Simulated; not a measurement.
Values are calculated unless marked as measured or tabulated.
B3+, configuration [He] (the NIST ground configuration).

Code: a radial shooting solver on a logarithmic mesh with Libxc functionals. Model: scalar-relativistic Kohn-Sham, SOGGA, spin-unpolarised, spherical densities, point nucleus.

Energy parts (hartree):
total: -21.85743
kinetic: 21.82562
electron-nucleus: -46.70040
Hartree: 5.76639
exchange-correlation: -2.74904

Orbitals (lengths in bohr, moments of r in powers of bohr; r(max) is where P^2 peaks; r(90%) holds 90 % of the orbital's charge):
| orbital | occ. | eigenvalue (hartree) | r(max) | r(90%) | <1/r> |
|---|---|---|---|---|---|
| 1s | 2 | -8.44993 | 0.2104 | 0.588 | 4.670 |

The highest occupied level is 1s at -229.93 eV. Summed over all electrons, <r^2> = 0.2899 bohr^2, which gives a Langevin (diamagnetic) susceptibility term of -0.23 x 10^-6 cm^3/mol. The density falls to 0.001 e/bohr^3 at r = 1.23 bohr. For comparison, the ionisation energy in NIST's Atomic Spectra Database is 259.37 eV (theoretical). In exact Kohn-Sham theory the highest level is minus the ionisation energy, but local and semilocal functionals leave it too shallow, through self-interaction and a potential that decays too fast; potentials with the right tail come closer.

Run time: the calculation behind this took 0.04 s on one thread of Arm Neoverse N1. The host was shared with other jobs, which can slow a run.
